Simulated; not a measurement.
All-electron atom: Rf+ in [Rn] 5f14 6d1 7p2 (not the ground configuration). Method: scalar-relativistic Kohn-Sham, SCAN, spin-polarised, spherical densities, finite nucleus; open shells are filled with parallel spins first (spin-orbit coupling, left out, can overturn this in heavy ions); meta-GGA in the generalised Kohn-Sham scheme; Fermi nuclear charge, rms radius 5.95 fm (estimated from 0.836 A^(1/3) + 0.57 fm); computed with a radial shooting solver on a logarithmic mesh with Libxc functionals.

Local quantities along the radius. ELF = 1/(1 + alpha^2) is the electron localisation function; alpha = (tau - tau_W)/tau_unif compares the Pauli kinetic energy density with that of the uniform gas (summed over spins). tau is taken from the large components.

```
   r/bohr * ELF (the largest magnitude, 1, reaches the edge; | marks zero)
 0.001087 |                                                      *
 0.001276 |                                                      *
 0.001497 |                                                      *
 0.001771 |                                                      *
 0.002078 |                                                      *
 0.002439 |                                                      *
 0.002862 |                                                      *
 0.003358 |                                                      *
 0.003941 |                                                      *
 0.004662 |                                                     *
 0.005471 |                                                     *
  0.00642 |                                                   *
 0.007534 |                                                *
 0.008842 |                                          *
  0.01046 |                                 *
  0.01227 |                        *
   0.0144 |                  *
   0.0169 |                  *
  0.01984 |                      *
  0.02346 |                              *
  0.02754 |                                     *
  0.03231 |                                        *
  0.03792 |                                       *
   0.0445 |                                 *
  0.05264 |                       *
  0.06177 |                  *
  0.07249 |                      *
  0.08507 |                               *
  0.09983 |                                     *
   0.1172 |                                    *
   0.1386 |                          *
   0.1626 |                 *
   0.1908 |                     *
    0.224 |                                 *
   0.2628 |                                      *
   0.3109 |                                  *
   0.3648 |                     *
   0.4282 |               *
   0.5024 |                         *
   0.5896 |                                  *
   0.6975 |                                 *
   0.8185 |                           *
   0.9605 |                        *
    1.127 |                         *
    1.323 |                            *
    1.565 |                           *
    1.836 |                    *
    2.155 |         *
    2.529 |    *
    2.968 |         *
    3.482 |                      *
    4.119 |                               *
    4.834 |                               *
    5.673 |                       *
    6.657 |            *
    7.813 |  *
    9.242 *
    10.85 *
```

On this mesh the ELF has minima near r = 0.017, 0.062, 0.16, 0.43, 0.96, 2.5 bohr, which separate the shells, and maxima near 0.032 (0.75), 0.100 (0.69), 0.26 (0.71), 0.59 (0.64), 1.3 (0.52), 4.1 (0.58).

Timing: the calculation behind this took 0.36 s on one thread of Arm Neoverse V2. The host was shared with other jobs, which can slow a run.
